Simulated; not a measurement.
System: H₃O, net charge 0, doublet state. 
Coordinates optimised at B3LYP-D3(BJ)/def2-TZVP:
SMILES: O.[H]
```xyz
4

O      0.2540     0.2696     0.0104
H     -0.6053    -0.1667    -0.0041
H      0.8995    -0.4438    -0.0240
H     -2.3263    -1.5462    -0.0550
```
Charge 0, spin multiplicity 2.

Parts of the frozen-core correlation energy in cc-pVDZ (hartree). Frozen orbitals: 1; correlated occupied orbitals by spin: 5 and 4; virtual: 23 and 24. UHF or UKS for open shells. Spin-orbit coupling is left out. Non-relativistic.

```json
[
 {"term": "reference (HF)", "value": "-76.52488"},
 {"term": "MP2 opposite-spin", "value": "-0.15141"},
 {"term": "MP2 same-spin", "value": "-0.05092"},
 {"term": "CCSD correlation", "value": "-0.21193"},
 {"term": "(T)", "value": "-0.00308"},
 {"term": "CCSDT minus CCSD(T)", "value": "-0.00017"},
 {"term": "CCSDT(Q) minus CCSD(T)", "value": "-0.00066"},
 {"term": "T1 diagnostic", "value": "0.006"},
 {"term": "largest doubles amplitude", "value": "0.051"},
 {"term": "<S^2> of the reference", "value": "0.750"}
]
```
